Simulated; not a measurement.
All-electron atom: the astatine ion At+ in [Hg] 6p4. Method: scalar-relativistic Kohn-Sham, LDA (Slater exchange, Perdew-Wang correlation), spin-polarised, spherical densities, point nucleus; open shells are filled with parallel spins first (spin-orbit coupling, left out, can overturn this in heavy ions); hard spherical wall at 3 bohr; computed with a radial shooting solver on a logarithmic mesh with Libxc functionals. Some entries of the table are withheld. Estimate them.

orbital,occ.,eigenvalue (Ry),r(max) (bohr),<1/r> (bohr^-1)
1s up,1,-7045.743,0.009299,107.3
1s down,1,-7045.736,0.009299,107.3
2s up,1,-1276.924,0.05433,25.23
2s down,1,-1276.920,0.05433,25.23
2p up,3,-1085.994,0.04557,21.85
2p down,3,-1085.989,0.04557,21.85
3s up,1,-311.0987,0.1533,9.338
3s down,1,-311.0943,0.1533,9.338
3p up,3,-256.9586,0.1543,8.369
3p down,3,-256.9539,0.1543,8.369
3d up,5,-204.2750,0.1257,7.832
3d down,5,-204.2705,0.1257,7.832
4s up,1,-72.79662,0.3435,4.042
4s down,1,-72.78974,0.3435,4.042
4p up,3,-55.07179,0.3638,3.610
4p down,3,-55.06437,0.3638,3.610
4d up,5,-35.36088,0.3686,3.253
4d down,5,-35.35272,0.3686,3.253
4f up,7,-13.78092,0.3272,2.880
4f down,7,-13.77206,0.3272,2.881
5s up,1,-13.26226,0.7359,1.741
5s down,1,-13.24373,0.7360,1.742
5p up,3,-8.16117,0.8207,1.493
5p down,3,-8.14067,0.8207,1.494
5d up,5,-2.56156,0.9726,1.155
5d down,5,-2.52491,0.9714,1.161
6s up,1,-1.03536,1.676,0.7523
6s down,1,-0.93542,1.668,0.7560
6p up,3,0.36142,1.886,0.7052
6p down,1,0.47065,1.883,0.7064
5f up,0,1.88923,1.651,(1)
5f down,0,1.97716,1.626,(2)
6d up,0,(3),2.116,0.7335
6d down,0,(4),2.115,0.7298
7s up,0,4.81962,(5),0.7942
7s down,0,4.89619,(6),0.7931

Answer. 
(1) 5f up <1/r> (bohr^-1): 0.7225
(2) 5f down <1/r> (bohr^-1): 0.7291
(3) 6d up eigenvalue (Ry): 2.49768
(4) 6d down eigenvalue (Ry): 2.60040
(5) 7s up r(max) (bohr): 2.373
(6) 7s down r(max) (bohr): 2.373

Time and hardware: the calculation behind this took 0.34 s of wall time on one thread (processor not recorded).
